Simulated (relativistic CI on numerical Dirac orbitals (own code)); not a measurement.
Slater and spin-orbit integrals, Og111+

Method of calculation: Dirac-Coulomb-Breit CI, KLI orbitals optimised for each configuration, QED by a radiative potential, unscaled Slater integrals (own radial code, finite nucleus).

Slater integrals F^k, G^k are unscaled and averaged over j, outside the closed core 1s2; ζ comes from projecting the Hamiltonian with its Breit term on Σ l·s of the shell.

- 2s²2p³: F^2(2p,2p) = 2.4072e+06, ζ(2p) = 8.2337e+07 cm⁻¹; <r>(2p) = 0.03591, <r^2>(2p) = 0.001652 (bohr units).
- 2s2p⁴: F^2(2p,2p) = 2.4067e+06, G^1(2s,2p) = 2.8584e+06, ζ(2p) = 8.2393e+07 cm⁻¹; <r>(2s) = 0.03539, <r^2>(2s) = 0.001558, <r>(2p) = 0.03592, <r^2>(2p) = 0.001653 (bohr units).
- 2p⁵: ζ(2p) = 8.2451e+07 cm⁻¹; <r>(2p) = 0.03594, <r^2>(2p) = 0.001655 (bohr units).

Averages of the first 10 configurations, taken without configuration mixing, which lowers the lowest level and can move excited configurations by several eV; other configurations of the list can lie among them:

| Configuration | Parity | States | Average energy above the lowest level (eV) |
| --- | --- | --- | --- |
| 2s²2p³ | odd | 20 | 15231.1 |
| 2s2p⁴ | even | 30 | 25989.5 |
| 2p⁵ | odd | 6 | 36877.4 |
| 2s²2p²3s | even | 30 | 40856.5 |
| 2s²2p²3p | odd | 90 | 44008.1 |
| 2s²2p²3d | even | 150 | 46154.1 |
| 2p⁴3s | even | 30 | 62450.0 |
| 2s2p³3s | odd | 80 | 51588.3 |
| 2s²2p²4s | even | 30 | 52603.6 |
| 2p⁴3p | odd | 90 | 65566.7 |

Run time: the run behind this took 0.98 s on one thread (processor not recorded).
